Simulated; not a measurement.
All-electron atom: Rb XXIII in [Ne] 3s2 3p3 (the NIST ground configuration).

Method: Dirac Kohn-Sham, PBE, spin-unpolarised, spherical densities, point nucleus; open shells fill j = l - 1/2 first; computed with a radial shooting solver on a logarithmic mesh with Libxc functionals.

Energy parts (eV):
part                       energy
total                  -72926.994
kinetic                 75276.607
electron-nucleus      -160488.222
Hartree                 14202.126
exchange-correlation    -1917.505

Orbitals (lengths in bohr, moments of r in powers of bohr):
1s1/2: occ. 2; eigenvalue (eV) -15988.61; <r^4> 0.00001234; <r> 0.04029; <r^2> 0.002187; small-component weight 1.81e-02
2s1/2: occ. 2; eigenvalue (eV) -2939.843; <r^4> 0.002248; <r> 0.1755; <r^2> 0.03629; small-component weight 3.69e-03
2p1/2: occ. 2; eigenvalue (eV) -2761.267; <r^4> 0.001513; <r> 0.1504; <r^2> 0.02764; small-component weight 3.67e-03
2p3/2: occ. 4; eigenvalue (eV) -2699.216; <r^4> 0.001645; <r> 0.1543; <r^2> 0.02897; small-component weight 3.58e-03
3s1/2: occ. 2; eigenvalue (eV) -1062.413; <r^4> 0.07292; <r> 0.4427; <r^2> 0.2229; small-component weight 1.26e-03
3p1/2: occ. 2; eigenvalue (eV) -1000.992; <r^4> 0.06816; <r> 0.4282; <r^2> 0.2115; small-component weight 1.23e-03
3p3/2: occ. 1; eigenvalue (eV) -987.2103; <r^4> 0.07189; <r> 0.4345; <r^2> 0.2174; small-component weight 1.21e-03

The highest occupied level is 3p3/2 at -987.21 eV. The density falls to 0.001 e/bohr^3 at r = 1.16 bohr.

Run time: the calculation behind this took 0.07 s (wall time) on one thread (processor not recorded).
